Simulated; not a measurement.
Reactions of `C=CB(S)[SiH2]F`.

Gas-phase electronic energies from the program, PBE0-D4/def2-TZVP geometries. CCSD(T)/CBS is the MP2 limit (def2-TZVPP, def2-QZVPP) plus CCSD(T) − MP2 in def2-TZVPP, frozen cores. This one scheme is used for every species, atoms too. DFT in def2-TZVPP. B3LYP here is the variant with VWN-RPA as its local correlation; programs differ in this. No spin–orbit coupling; open shells (•) take unrestricted orbitals. Spin–orbit coupling would lower the free atoms: a little for B, C, F, S, Si. One conformer a species, not always the lowest.

| reaction | CCSD(T)/CBS(def2) (kJ/mol) |
| --- | --- |
| `C=CB(S)[SiH2]F` + HCl → `C=CB(S)Cl` + `F[SiH3]` | -106 |
| `C=CB(S)[SiH2]F` + NH₃ → `C=CB(N)[SiH2]F` + H₂S | ? |
| `C=CB(S)[SiH2]F` → `FC1([SiH2]S)BC1` | 299 |
| `C=CB(S)[SiH2]F` → B• + 2 C• + F• + 6 H• + S• + Si• | 4568 |

Question: Fill in the missing values. (Estimate.)

Answer: The calculation gave: `C=CB(S)[SiH2]F` + NH₃ → `C=CB(N)[SiH2]F` + H₂S: -35.3 kJ/mol.

Largest T1 diagnostic: 0.014, for `C=CB(S)[SiH2]F`.

Wall times of runs on species here (2 to 13 atoms): PBE0-D4/def2-TZVPP single point (8 runs), 0.2 to 5 s each; CCSD(T)/def2-TZVPP single point (8 runs), 0.25 s to 18 min each. They ran on 2 to 4 threads of various AMD EPYC and Arm Neoverse processors (where recorded). Some hosts were shared, so the times are rough. The program was a development build.
